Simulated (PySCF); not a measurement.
The aim was a calculation of oxirane (C₂H₄O), singlet, at a GFN2-xTB geometry with PBE0/cc-pVDZ, IEF-PCM(water) run with PySCF.

The PySCF input:
```python
from pyscf import gto, scf, dft, solvent

mol = gto.Mole()
mol.atom = '''
    C    -0.001444    0.730008   -0.359953
    O    -0.007483    0.001892    0.829653
    C     0.007907   -0.731642   -0.356536
    H     0.913599    1.268506   -0.579276
    H    -0.919226    1.256743   -0.595780
    H    -0.903054   -1.271172   -0.589870
    H     0.929771   -1.259409   -0.573365
'''
mol.basis = 'cc-pvdz'
mol.charge = 0
mol.spin = 0
mol.verbose = 4
mol.build()

mf = dft.RKS(mol)
mf.xc = 'pbe0'
mf = mf.PCM()
mf.with_solvent.method = 'IEFPCM-SMD'
mf.with_solvent.eps = 78.3553
mf.kernel()
```

Output, abridged:

```
DIIS = <class 'pyscf.scf.diis.CDIIS'>
diis_start_cycle = 1
diis_space = 8
diis_damp = 0
SCF conv_tol = 1e-09
SCF conv_tol_grad = None
SCF max_cycles = 50
direct_scf = True
direct_scf_tol = 1e-13
XC library pyscf.dft.libxc version 7.1.2
    S. Lehtola, C. Steigemann, M. J. T. Oliveira, and M. A. L. Marques,  SoftwareX 7, 1–5 (2018)
XC functionals = pbe0
    C. Adamo and V. Barone,  J. Chem. Phys. 110, 6158 (1999)
    M. Ernzerhof and G. E. Scuseria,  J. Chem. Phys. 110, 5029 (1999)
radial grids:
    Treutler-Ahlrichs [JCP 102, 346 (1995); DOI:10.1063/1.469408] (M4) radial grids

becke partition: Becke, JCP 88, 2547 (1988); DOI:10.1063/1.454033
pruning grids: <function nwchem_prune>
grids dens level: 3
symmetrized grids: False
atomic radii adjust function: <function treutler_atomic_radii_adjust>
small_rho_cutoff = 0
******** <class 'pyscf.solvent.pcm.PCM'> (In testing) ********

WARN: PCM is an experimental feature. It is still in testing.
Features and APIs may be changed in the future.

lebedev_order = 29 (302 grids per sphere)
eps = 78.3553
frozen = False
Set gradient conv threshold to 3.16228e-05
Initial guess from minao.
tot grids = 81552
Traceback (most recent call last):
  File "input.py", line 24, in <module>
  File "<string>", line 2, in kernel
  File "site-packages/pyscf/scf/hf.py", line 2099, in scf
  File "site-packages/pyscf/scf/hf.py", line 132, in kernel
  File "site-packages/pyscf/solvent/_attach_solvent.py", line 88, in get_veff
  File "site-packages/pyscf/solvent/ddcosmo.py", line 764, in kernel
  File "site-packages/pyscf/solvent/pcm.py", line 470, in _get_vind
  File "site-packages/pyscf/solvent/pcm.py", line 445, in build
RuntimeError: Unknown implicit solvent model: IEFPCM-SMD
```

Task: Why isn't this the intended calculation, and what should change?

Result: The model's name is misspelt. The program stops before any SCF cycle: `RuntimeError: Unknown implicit solvent model: IEFPCM-SMD`. Mend: 'IEF-PCM'.
```diff
 mf = mf.PCM()
-mf.with_solvent.method = 'IEFPCM-SMD'
+mf.with_solvent.method = 'IEF-PCM'
 mf.with_solvent.eps = 78.3553
```
The mended run converges to -153.62308 Eh.
